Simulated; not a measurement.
All-electron calculation, scalar-relativistic Kohn-Sham, LDA (Slater exchange, Perdew-Wang correlation), spin-unpolarised, spherical densities, finite nucleus; Fermi nuclear charge, rms radius of each element as measured or else 0.836 A^(1/3) + 0.57 fm. Program: a radial shooting solver on a logarithmic mesh with Libxc functionals. Response by self-consistent Sternheimer equations with the Hartree and adiabatic LDA kernel, the relativistic mass of each level held fixed and spin-orbit coupling left out. For heavy and open-shell atoms this level of theory can miss by tens of per cent. Estimate the static dipole polarisabilities of Gd2+ ([Xe] 4f7 5d1) and Bh3+ ([Rn] 5f14 6d4) and the C6 coefficients of the three pairs.

Answer. alpha = 14.48 and 10.78 bohr^3; C6 = 81.94 (Gd2+-Gd2+), 78.11 (Gd2+-Bh3+), 76.12 (Bh3+-Bh3+) hartree bohr^6.

Of two timed runs behind this, the shorter took 1.7 s of wall time and the longer 2.2 s, on one thread (processor not recorded).
